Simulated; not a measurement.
Problem. Successive ionisation energies (eV) of one element, from differences of total energies of ions in their ground configurations, starting at charge 22: 635.67, 663.77, 703.36, 732.91, 761.92, 897.56, 933.76, 1092.7, 1150.7, 1209.7, 1269.7, 1330.6, 1392.3, 1455.0, 1539.9, 1605.7, 1672.5, 1740.1, 1808.6, 1877.9, 1948.0, 2320.9. Calculated with a radial shooting solver on a logarithmic mesh with Libxc functionals: scalar-relativistic Kohn-Sham, r2SCAN, spin-polarised, spherical densities, finite nucleus; open shells are filled with parallel spins first (spin-orbit coupling, left out, can overturn this in heavy ions); meta-GGA in the generalised Kohn-Sham scheme; Fermi nuclear charge, rms radius 5.6697 fm. Which element is it?

Solution. Actinium (Z = 89). The first species listed is Ac22+ in [Kr] 4d10 4f14 5s2 5p5, the last Ac43+ in [Kr] 4d10.

Cost: 23 timed runs behind this took 0.15 to 0.23 s of wall time each (median 0.17 s), on one thread (processor not recorded).
